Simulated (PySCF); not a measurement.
**Ra⁸¹⁺: ionisation energy**

Ra⁸¹⁺ [He] 2s2 2p3 [2p1/2^2 2p3/2^1, M_J = 3/2] → Ra⁸²⁺ [He] 2s2 2p2 [2p1/2^2, M_J = 0], as a difference of total energies. Computed with PySCF 2.14 in an uncontracted even-tempered set (16 s from 76 bohr⁻², ratio 2.4; 13 p from 99 bohr⁻², ratio 2.4; 5 d from 320 bohr⁻², ratio 2.6; 4 f from 490 bohr⁻², ratio 2.6), with the two-component X2C-1e Hamiltonian. Correlated levels: nothing frozen; the 22 highest virtual spinors dropped. "Screened" scales the spin-orbit matrix elements by Boettger's factors to mimic the two-electron term; Breit and QED terms are absent.

```
                    method  ionisation energy (eV)
           GHF (spin-free)                 25133.1
          GMP2 (spin-free)                 25133.5
 GHF (screened spin-orbit)                 24186.3
GMP2 (screened spin-orbit)                 24186.8
```

For this ion Breit and QED terms and the two-electron picture change, all absent here, outweigh the correlation shift from GHF to GMP2.

The spin-free rows relax to the high-spin LS determinant and lack the spin-orbit shift.

The labels give the starting determinants; with spin-orbit coupling the two ends relaxed to ⟨J²⟩ = 3.75, ⟨L²⟩ = 2.65, ⟨S²⟩ = 1.45 and ⟨J²⟩ = 0.00, ⟨L²⟩ = 1.33, ⟨S²⟩ = 1.33.

For comparison: 24160 ± 160 eV (theoretical estimate listed by NIST; NIST Atomic Spectra Database, ionization energies).
